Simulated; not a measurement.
Abstraction of H: C2H4Ge + SnH2Br → GeH3(CC) + SnH3Br

Species: C2H4Ge `C#[C][GeH3]`, singlet; SnH2Br `[Br][SnH2]`, doublet; GeH3(CC), doublet; SnH3Br `[Br][SnH3]`, singlet. A radical takes H: the energy is the difference in strength between the C–H bond broken and the Sn–H bond made.

Shapes, held fixed at every level: PBE0-D4/def2-TZVP. Programs: an electronic-structure code. The zero-point and thermal change to 298 K, harmonic and unscaled (PBE0-D4/def2-TZVP), is -8.2 kJ/mol.

```json
{"level": "HF/def2-SVP", "kind": "Hartree–Fock", "ΔH(298 K) (kJ/mol)": "+187.1", "core time (sum over the molecules)": "–"}
{"level": "SPW92/def2-TZVPP", "kind": "LDA", "ΔH(298 K) (kJ/mol)": "+269.2", "core time (sum over the molecules)": "9.4 s"}
{"level": "r2SCAN-D4/def2-TZVPP", "kind": "meta-GGA", "ΔH(298 K) (kJ/mol)": "+242.2", "core time (sum over the molecules)": "39 s"}
{"level": "B3LYP-D4/def2-TZVPP", "kind": "global hybrid", "ΔH(298 K) (kJ/mol)": "+255.6", "core time (sum over the molecules)": "34 s"}
{"level": "PBE0-D4/def2-TZVPP", "kind": "global hybrid", "ΔH(298 K) (kJ/mol)": "+249.6", "core time (sum over the molecules)": "24 s"}
{"level": "r2SCAN0-D4/def2-TZVPP", "kind": "global hybrid", "ΔH(298 K) (kJ/mol)": "+240.1", "core time (sum over the molecules)": "48 s"}
{"level": "wB97X-V/def2-TZVPP", "kind": "range-separated hybrid", "ΔH(298 K) (kJ/mol)": "+245.9", "core time (sum over the molecules)": "92 s"}
{"level": "B2PLYP/def2-TZVPP", "kind": "double hybrid", "ΔH(298 K) (kJ/mol)": "+252.8", "core time (sum over the molecules)": "38 s"}
```

B2PLYP/def2-TZVPP gives ΔH(298 K) = +252.8 kJ/mol; the levels span +187.1 to +269.2. The median of the levels is +247.7. No measured value is set beside it here. Spin contamination: GeH3(CC) (⟨S²⟩ up to 1.14). Open shells run unrestricted unless RO is named. For atoms past krypton def2 sets carry core potentials with scalar relativity. Relativity is left out for Br, Ge unless named. Correlated rows may include outer-core shells of Br, Ge, Sn, which these sets cover unevenly. Core time is wall time times threads, on shared x86 and Arm servers, and rough.

Timing: 36 timed runs behind this (inputs of 4 to 7 atoms) took 0.8 to 85 s of wall time each (median 4 s), on 2 threads (processor not recorded). Of these: PBE0-D4/def2-TZVPP single point (4 runs), 1.6 to 6 s each; B3LYP-D4/def2-TZVPP single point (4 runs), 2.3 to 8.5 s each; r2SCAN-D4/def2-TZVPP single point (4 runs), 2.7 to 9 s each; r2SCAN0-D4/def2-TZVPP single point (4 runs), 2.6 to 12 s each; wB97X-V/def2-TZVPP single point (4 runs), 4.5 to 28 s each; PBE0-D4/def2-TZVP vibrational analysis (4 runs), 31 to 85 s each. The times give a sense of scale, and aren't a controlled comparison. The program was a development build.
